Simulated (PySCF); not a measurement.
Screening by computed properties: pick the candidate that meets the target.

Species are written as SMILES; each is one conformer at its optimised geometry, gas phase, non-relativistic unless stated; the electronic structure was computed with PySCF and density fitting.

Dipoles, sizes and rotational constants follow the conformer. The torsions of the flexible species, by atom-mapped SMILES:
- `[CH3:1][CH:2]([CH3:3])/[C:4]([F:5])=[P:6]\[CH2:7][OH:8]`: C1–C2–C4–F5 64°, C4–P6–C7–O8 60°, H–O8–C7–P6 66°
- `[NH2:1][C:2](=[O:3])[C@H:4]1[CH2:5][CH2:6][Si:7]1([NH2:8])[NH2:9]`: N1–C2–C4–C5 162°, H–N1–C2–O3 -9°, H–N1–C2–O3 -167°, H–N8–Si7–C6 113°, H–N8–Si7–C6 -25°, H–N9–Si7–C6 51°, H–N9–Si7–C6 -86°
- `[CH3:1][NH:2][C@@H:3]([CH3:4])[C:5]([F:6])([F:7])[F:8]`: C1–N2–C3–C4 152°, N2–C3–C5–F6 -179°
- `[CH3:1][SiH2:2][CH:3]1[C:4](=[O:5])[CH:6]=[CH:7][C:8]1=[O:9]`: C1–Si2–C3–C4 65°

(1) Wanted: HOMO–LUMO gap between 7 eV and 8 eV (PBE0/pcSseg-1) and dipole moment above 3.7 D (PBE0/pcSseg-1), at GFN2-xTB geometries. Which candidate meets both?
A. `CC(C)/C(F)=P\CO`
B. `NC(=O)[C@H]1CC[Si]1(N)N`
C. `CN[C@@H](C)C(F)(F)F`
D. `C[SiH2]C1C(=O)C=CC1=O`

Results:

(1) B. Computed values:
```
                species  HOMO–LUMO gap  dipole moment
  C[SiH2]C1C(=O)C=CC1=O        4.71 eV         1.60 D
        CC(C)/C(F)=P\CO        5.41 eV         1.79 D
NC(=O)[C@H]1CC[Si]1(N)N        7.68 eV         4.15 D
    CN[C@@H](C)C(F)(F)F        8.19 eV         3.23 D
```

Cost: 4 timed runs behind this (PBE0/pcSseg-1 NMR shielding; inputs of 16 to 20 atoms) took 18 s to 1.8 min of wall time each, on one thread of various AMD EPYC and Arm Neoverse processors (where recorded). Some hosts were shared, so the times are rough.
